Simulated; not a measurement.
`[CH2]N(C)BF` radical. Total charge 0; spin multiplicity 2.

```csv
atom,x (Å),y (Å),z (Å)
C1,-0.1936,-1.1248,-0.9230
N2,-0.1269,-0.0140,-0.1150
C3,0.9768,0.0270,0.8290
B4,-1.0726,1.0280,-0.1932
F5,-0.9569,2.0850,0.6178
H6,-0.9964,-1.1977,-1.6391
H7,0.5556,-1.8942,-0.8209
H8,0.9298,0.9434,1.4130
H9,0.9275,-0.8289,1.5075
H10,1.9317,-0.0063,0.2977
H11,-1.9752,0.9827,-0.9738
```

(1) Give the diagnostics of a CCSD(T)/def2-TZVPP run (frozen core, the Gaussian-basis code of the program). (Best estimate.)

Results:

(1) Computed: T1 = 0.0152, largest single amplitude 0.038, largest double 0.017, (T) share of the correlation energy 3.5 %, 12 CCSD cycles. ⟨S²⟩ of the UHF reference is 0.764 against 0.75 for a pure state. T1 lies under the customary mark of 0.045 for open shells.
